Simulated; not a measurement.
The numbers below are computed, except where a source is named.
Coulomb parameter of the 5f shell of the thorium ion Th+ in the model configuration [Rn] 5f1 6d1 7s1, as a second difference U = [E(n + 0.5) + E(n - 0.5) - 2 E(n)] / (0.5)^2 with all orbitals relaxed. "Bare": the charge of the atom changes with n. "Screened": the 7s shell takes up the change at fixed total charge, which measures U(5f,5f) + U(7s,7s) - 2 U(5f,7s). Level of theory: scalar-relativistic Kohn-Sham, r2SCAN, spin-unpolarised, spherical densities, finite nucleus; meta-GGA in the generalised Kohn-Sham scheme; Fermi nuclear charge, rms radius 5.7848 fm (a radial shooting solver on a logarithmic mesh with Libxc functionals).

[
 {"case": "start", "configuration": "[Rn] 5f1 6d1 7s1", "E - E(n) (eV)": "0.000"},
 {"case": "bare +0.5", "configuration": "[Rn] 5f1.5 6d1 7s1", "E - E(n) (eV)": "-2.181"},
 {"case": "bare -0.5", "configuration": "[Rn] 5f0.5 6d1 7s1", "E - E(n) (eV)": "4.637"},
 {"case": "screened +0.5", "configuration": "[Rn] 5f1.5 6d1 7s0.5", "E - E(n) (eV)": "1.292"},
 {"case": "screened -0.5", "configuration": "[Rn] 5f0.5 6d1 7s1.5", "E - E(n) (eV)": "-0.729"}
]

U(bare) = 9.826 eV, U(screened by 7s) = 2.250 eV, against the Slater integral F0(5f,5f) = 14.686 eV with frozen orbitals.

Timing: 5 timed runs behind this took 0.17 to 0.2 s of wall time each (median 0.19 s), on one thread (processor not recorded).
